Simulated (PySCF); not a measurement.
## Spin–spin couplings to the heavy atom in `CC[Te][SiH3]`, C2H8SiTe

Geometry:
```
atom   x (Å)   y (Å)   z (Å)
  C1  -1.528   0.380   0.147
  C2  -0.959  -0.970  -0.231
 Te3   0.761  -0.889  -1.573
 Si4   2.225   0.246   0.099
  H5  -0.802   0.991   0.705
  H6  -2.415   0.254   0.790
  H7  -1.831   0.955  -0.741
  H8  -0.638  -1.550   0.646
  H9  -1.688  -1.581  -0.783
 H10   3.624   0.155  -0.413
 H11   1.877   1.685   0.302
 H12   2.114  -0.456   1.416
```

[PySCF integrals, density fitting: indirect couplings; PBE0/pcJ-1 (dyall-v2z on Te, pcJ-1 with s functions decontracted on Si), isolated molecule, Gaussian nuclear model, structure from PBE0-D3(BJ)/def2-SVP]

Non-relativistic values:
```json
{"coupling": "1J(125Te,13C)", "atoms": "Te3 – C2", "J (Hz)": "120.1"}
{"coupling": "1J(125Te,29Si)", "atoms": "Te3 – Si4", "J (Hz)": "-327.9"}
{"coupling": "2J(125Te,13C)", "atoms": "Te3 – C1", "J (Hz)": "6.1"}
{"coupling": "2J(125Te,1H)", "atoms": "Te3 – H8/H9", "J (Hz)": "-33.0"}
{"coupling": "2J(125Te,1H)", "atoms": "Te3 – H10/H11/H12", "J (Hz)": "-31.5"}
{"coupling": "3J(125Te,1H)", "atoms": "Te3 – H5/H6/H7", "J (Hz)": "-14.6"}
```

Question: What do two-component X2C with spin–orbit coupling give?

Answer: 
| coupling | atoms | with spin–orbit (Hz) |
| --- | --- | --- |
| 1J(125Te,13C) | Te3 – C2 | 178.7 |
| 1J(125Te,29Si) | Te3 – Si4 | -475.5 |
| 2J(125Te,13C) | Te3 – C1 | 11.9 |
| 2J(125Te,1H) | Te3 – H8/H9 | -51.5 |
| 2J(125Te,1H) | Te3 – H10/H11/H12 | -27.9 |
| 3J(125Te,1H) | Te3 – H5/H6/H7 | -9.0 |

The largest listed coupling, 1J(125Te,29Si), ends at 1.45 times its non-relativistic value. Couplings to Si carry a basis uncertainty of about 7 % in this double-zeta set. Equivalent partners are averaged, as under fast rotation. In the static structure 2J(125Te,1H) spreads over -5.5, -97.5 Hz. In the static structure 2J(125Te,1H) spreads over -105.4, 10.7, 10.8 Hz.

Of two timed runs behind this (inputs of 12 atoms), the shorter took 2.3 min of wall time and the longer 3.3 min, on one thread of Arm Neoverse V1. The hosts were shared with other jobs.
